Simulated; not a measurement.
Values are calculated unless marked as measured or tabulated.
Species: Al3+. Configuration: 1s1 2s2 2p6 3s1 (not the ground configuration). Level of theory: scalar-relativistic Kohn-Sham, LDA (Slater exchange, Perdew-Wang correlation), spin-unpolarised, spherical densities, point nucleus (a radial shooting solver on a logarithmic mesh with Libxc functionals).

Local quantities along the radius. ELF = 1/(1 + alpha^2) is the electron localisation function; alpha = (tau - tau_W)/tau_unif compares the Pauli kinetic energy density with that of the uniform gas; s = |grad rho|/(2 (3 pi^2)^(1/3) rho^(4/3)) is the reduced gradient; r v_xc is r times the local exchange-correlation potential (hartree bohr); 4 pi r^2 rho is in e/bohr. tau is taken from the large components.

r (bohr)	ELF	alpha	s	r v_xc	4 pi r^2 rho
0.007788	0.999	0.03330	0.5056	-0.06769	0.4991
0.008711	0.999	0.03433	0.5075	-0.07509	0.6089
0.009822	0.999	0.03563	0.5103	-0.08384	0.7513
0.01107	0.999	0.03718	0.5140	-0.09348	0.9234
0.01239	0.998	0.03890	0.5183	-0.1034	1.115
0.01397	0.998	0.04109	0.5239	-0.1149	1.359
0.01575	0.998	0.04373	0.5306	-0.1276	1.648
0.01761	0.998	0.04669	0.5380	-0.1404	1.963
0.01986	0.997	0.05054	0.5472	-0.1552	2.351
0.02239	0.997	0.05529	0.5580	-0.1712	2.796
0.02504	0.996	0.06076	0.5697	-0.1872	3.262
0.02824	0.995	0.06809	0.5842	-0.2053	3.814
0.03158	0.994	0.07674	0.5997	-0.2232	4.371
0.03561	0.992	0.08864	0.6189	-0.2431	5.003
0.04015	0.989	0.1043	0.6410	-0.2637	5.653
0.04491	0.985	0.1236	0.6646	-0.2833	6.253
0.05063	0.978	0.1516	0.6933	-0.3043	6.861
0.05709	0.965	0.1906	0.7258	-0.3251	7.399
0.06386	0.945	0.2416	0.7594	-0.3438	7.803
0.072	0.907	0.3197	0.7983	-0.3628	8.101
0.08118	0.841	0.4346	0.8384	-0.3802	8.235
0.0908	0.741	0.5911	0.8734	-0.3949	8.207
0.1024	0.590	0.8339	0.9015	-0.4088	8.030
0.1145	0.431	1.150	0.9084	-0.4206	7.772
0.1291	0.286	1.582	0.8798	-0.4330	7.471
0.1456	0.194	2.041	0.7986	-0.4472	7.249
0.1628	0.154	2.347	0.6739	-0.4645	7.218
0.1836	0.151	2.373	0.5124	-0.4901	7.476
0.207	0.190	2.067	0.3675	-0.5247	8.101
0.2315	0.272	1.634	0.2801	-0.5651	9.016
0.261	0.411	1.198	0.2451	-0.6150	10.27
0.292	0.557	0.8914	0.2555	-0.6646	11.55
0.3292	0.690	0.6707	0.2957	-0.7171	12.81
0.3712	0.779	0.5326	0.3538	-0.7648	13.70
0.4151	0.829	0.4539	0.4191	-0.8015	14.00
0.4681	0.858	0.4065	0.5001	-0.8292	13.62
0.5278	0.869	0.3881	0.5956	-0.8421	12.49
0.5903	0.865	0.3957	0.7025	-0.8393	10.90
0.6656	0.840	0.4368	0.8433	-0.8197	8.821
0.7504	0.777	0.5351	1.019	-0.7834	6.659
0.8394	0.651	0.7318	1.218	-0.7368	4.810
0.9464	0.413	1.192	1.450	-0.6781	3.202
1.059	0.190	2.064	1.622	-0.6226	2.126
1.193	0.078	3.434	1.623	-0.5733	1.405
1.346	0.058	4.047	1.382	-0.5448	1.025
1.505	0.096	3.076	1.137	-0.5377	0.8518
1.697	0.278	1.610	1.085	-0.5404	0.7430
1.913	0.669	0.7037	1.265	-0.5400	0.6346
2.14	0.913	0.3094	1.600	-0.5280	0.5091
2.413	0.984	0.1286	2.142	-0.4988	0.3597
2.721	0.997	0.05454	2.954	-0.4526	0.2218
3.043	0.999	0.02501	4.113	-0.3970	0.1231
3.431	1.000	0.01106	6.108	-0.3288	0.05567
3.838	1.000	0.005221	9.245	-0.2623	0.02246
4.327	1.000	0.002348	15.26	-0.1938	0.006978
4.879	1.000	0.001052	26.96	-0.1332	0.001732
5.457	1.000	0.0004906	49.17	-0.08715	0.0003771

On this mesh the ELF has minima near r = 0.18, 1.3 bohr, which separate the shells, and maxima near 0.53 (0.87).

Cost: the run behind this took 0.05 s (wall time) on one thread (processor not recorded).
